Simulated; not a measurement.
C3H6NO, charge -1, singlet, geometry from GFN2-xTB (a state made from the parent by changing its charge) (a gas-phase anion, which may not be bound at this level); the program with RPA/6-311G**.

Here is a job for the program.
Input:
```yaml
crystal:
  periodic: [false, false, false]
  atoms:
    - {symbol: C, position_ang: [1.68678221, 0.21314574, 0.65916196]}
    - {symbol: N, position_ang: [0.86604751, 0.17831279, -0.50906483]}
    - {symbol: C, position_ang: [-0.41382193, -0.03249185, -0.40533922]}
    - {symbol: C, position_ang: [-1.05535218, -0.24901180, 1.01067018]}
    - {symbol: O, position_ang: [-1.19631131, -0.07727403, -1.37673486]}
    - {symbol: H, position_ang: [2.71967442, 0.40255005, 0.33823594]}
    - {symbol: H, position_ang: [1.41786124, 1.01337408, 1.37726262]}
    - {symbol: H, position_ang: [1.69410002, -0.73363008, 1.23528212]}
    - {symbol: H, position_ang: [-2.12635481, -0.40896430, 0.89505727]}
    - {symbol: H, position_ang: [-0.88923513, 0.62520468, 1.64312005]}
    - {symbol: H, position_ang: [-0.61353639, -1.11838423, 1.50141710]}
basis:
  gaussian:
    orbitals: 6-311G__.json
total_charge: -1
magnetization: {spin_polarized: false}
correlation: {method: rpa}
```
The basis file holds 6-311G** in the JSON format of the Basis Set Exchange.

The log (banner, timings and long lists left out):

```
Functional definition: HF
1016 factors; integrals over basis functions are off by at most 1.1e-3 eV
mean field evaluation 1: about -6702.6583 eV, gradient 3.7e1 eV
mean field evaluation 2: about -6702.7606 eV, gradient 3.7e1 eV
mean field evaluation 4: about -6705.9552 eV, gradient 4.7e0 eV
mean field evaluation 8: about -6706.0227 eV, gradient 4.0e-1 eV
mean field evaluation 16: about -6706.0234 eV, gradient 3.4e-6 eV
mean field -6706.02338079 eV, -246.4418137382 hartree, gradient 3.4e-6 eV, S^2 0.000000; 0 other end points of the search recorded, 0 dependent functions left out
5 core orbitals not correlated
reference -6706.02338079 eV, -246.4418137382 hartree; 15, 15 occupied and 106, 106 virtual orbitals, 1016 factors
Total energy: -6731.24862190 eV, -247.3688242507 hartree
```
